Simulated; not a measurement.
[closo-1-(vinyl)B5H4]2- (C2H7B5²⁻): single points at one geometry.

```yaml
crystal:
  periodic: [false, false, false]
  atoms:
    - {symbol: B, position_ang: [-0.438653, 0.126240, 1.546771]}
    - {symbol: B, position_ang: [0.121456, -1.397156, 0.778430]}
    - {symbol: B, position_ang: [0.210915, 0.087131, -0.003647]}
    - {symbol: B, position_ang: [-1.363390, -1.287953, 1.581852]}
    - {symbol: B, position_ang: [-1.358466, -0.539572, 0.092856]}
    - {symbol: C, position_ang: [1.207976, 0.886930, -0.876375]}
    - {symbol: C, position_ang: [1.079987, 1.439636, -2.119342]}
    - {symbol: H, position_ang: [-0.299688, 0.994547, 2.404013]}
    - {symbol: H, position_ang: [0.919452, -2.329427, 0.731927]}
    - {symbol: H, position_ang: [2.211659, 1.051601, -0.432580]}
    - {symbol: H, position_ang: [0.141959, 1.359304, -2.683499]}
    - {symbol: H, position_ang: [1.900335, 1.986874, -2.608495]}
    - {symbol: H, position_ang: [-2.079813, -1.929186, 2.328702]}
    - {symbol: H, position_ang: [-2.253737, -0.448960, -0.740623]}
basis:
  gaussian: {orbitals: def2-TZVPD, initial_orbitals: start.molden}
total_charge: -2
hamiltonian: {xc: {name: LC-wPBE}}
scf: {omitted_lower_state_checks: [starts]}
output: {orbitals: {seedname: orbitals}}
```

The file start.molden holds the orbitals of an earlier run on this structure, at another level or in another basis.

```sh
$ dft run in.yaml --threads 4 --pin off --events-out ev --progress --plain --max-ram 4787MiB
```

It prints (some lines left out):

```
Functional definition: LC-wPBE
1530 factors; their error is unknown
846 factors; integrals over basis functions are off by at most 1.8e-5 eV
mean field evaluation 1: about -5563.1722 eV, gradient 7.6e0 eV
mean field evaluation 2: about -5563.3491 eV, gradient 3.1e-1 eV
mean field evaluation 4: about -5563.3107 eV, gradient 5.9e-3 eV
mean field -5563.31067756 eV, -204.4478964530 hartree, gradient 8.0e-5 eV, S^2 0.000000; 0 other end points of the search recorded, 0 dependent functions left out
reference -5563.31067757 eV, -204.4478964534 hartree; 23, 23 occupied and 299, 299 virtual orbitals, 1530 factors
Total energy: -5563.31067757 eV, -204.4478964534 hartree
Checks for a lower state left out: starts
```

Hardware: 4 threads of Arm Neoverse V1 on a shared host. Wall time 7 s, peak host memory 0.94 GiB.

As the first input, with `hamiltonian: {xc: {name: PBE-QIDH}}` and without the key `output` (abridged; 14 s):

```
Functional definition: PBE-QIDH
mean field -5549.77115141 eV, -203.9503280444 hartree, gradient 1.4e-6 eV, S^2 0.000000
7 core orbitals not correlated: weight in the atoms' cores, before any rotation towards them, 1.000 or more for the frozen orbitals, at most 0.000 for the correlated occupied ones
second order -28.57545599 eV of doubles, -0.00000000 eV of singles
Total energy: -5559.29632751 eV, -204.3003718096 hartree
Checks for a lower state left out: starts
```

Geometry: B3LYP-D4/def2-SVPD.

LC-ωPBE has ω = 0.4 bohr⁻¹. Correlated methods freeze 7 core orbitals. A multiply charged anion in the gas phase is held together partly by the finite basis. At LC-ωPBE/def2-TZVPD the highest occupied level of the charge -2 singlet lies above zero (up to 1.65 eV). The electron is either unbound and held by the finite basis, or the level is raised by self-interaction error. Another isomer (singlet) lies 0.08 eV lower at PBE0-D4/def2-TZVPD; other spin states weren't run for this one.
